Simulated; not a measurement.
Values are calculated unless marked as measured or tabulated.
All-electron atom: Pu V in [Rn] 5f3 6f1 (not the ground configuration).

Code: a radial shooting solver on a logarithmic mesh with Libxc functionals. Model: Dirac Kohn-Sham, PBE, spin-unpolarised, spherical densities, finite nucleus; open shells fill j = l - 1/2 first; Fermi nuclear charge, rms radius 5.8948 fm.

Energy parts (hartree):
| part | energy |
|---|---|
| total | -29665.8934 |
| kinetic | 36703.4696 |
| electron-nucleus | -76736.4307 |
| Hartree | 10863.1563 |
| exchange-correlation | -496.0886 |

Orbitals (lengths in bohr, moments of r in powers of bohr; r(max) is where P^2 peaks):
| orbital | occ. | eigenvalue (hartree) | r(max) |
|---|---|---|---|
| 1s1/2 | 2 | -4480.551 | 0.007818 |
| 2s1/2 | 2 | -845.2931 | 0.04700 |
| 2p1/2 | 2 | -816.7424 | 0.03331 |
| 2p3/2 | 4 | -660.1674 | 0.04251 |
| 3s1/2 | 2 | -216.3221 | 0.1328 |
| 3p1/2 | 2 | -203.1006 | 0.1227 |
| 3p3/2 | 4 | -166.8217 | 0.1409 |
| 3d3/2 | 4 | -145.6715 | 0.1082 |
| 3d5/2 | 6 | -138.3976 | 0.1130 |
| 4s1/2 | 2 | -57.23901 | 0.2951 |
| 4p1/2 | 2 | -51.19721 | 0.2907 |
| 4p3/2 | 4 | -41.63363 | 0.3258 |
| 4d3/2 | 4 | -31.96288 | 0.3132 |
| 4d5/2 | 6 | -30.21517 | 0.3232 |
| 4f5/2 | 6 | -17.49612 | 0.2735 |
| 4f7/2 | 8 | -17.03195 | 0.2778 |
| 5s1/2 | 2 | -14.29688 | 0.6096 |
| 5p1/2 | 2 | -11.90150 | 0.6255 |
| 5p3/2 | 4 | -9.56709 | 0.6971 |
| 5d3/2 | 4 | -6.02834 | 0.7480 |
| 5d5/2 | 6 | -5.67608 | 0.7709 |
| 6s1/2 | 2 | -3.54061 | 1.272 |
| 6p1/2 | 2 | -2.79431 | 1.371 |
| 6p3/2 | 4 | -2.34696 | 1.540 |
| 5f5/2 | 3 | -1.89312 | 0.9477 |
| 5f7/2 | 0 | -1.84427 | 0.9640 |
| 6d3/2 | 0 | -1.42034 | 1.893 |
| 6d5/2 | 0 | -1.37142 | 1.955 |
| 7s1/2 | 0 | -1.26546 | 2.716 |
| 7p1/2 | 0 | -1.04994 | 3.044 |
| 7p3/2 | 0 | -0.94979 | 3.384 |
| 6f5/2 | 1 | -0.66556 | 3.403 |
| 6f7/2 | 0 | -0.66079 | 3.446 |
| 7f5/2 | 0 | -0.39200 | 6.850 |
| 7f7/2 | 0 | -0.38957 | 6.897 |

The highest occupied level is 6f5/2 at -18.111 eV. The configuration is held as typed, so some empty levels lie below it. Summed over all electrons, <r^2> = 59.18 bohr^2, which gives a Langevin (diamagnetic) susceptibility term of -46.9 x 10^-6 cm^3/mol. The density falls to 0.001 e/bohr^3 at r = 4.44 bohr.

The run behind this needed 0.3 s on one thread (processor not recorded).
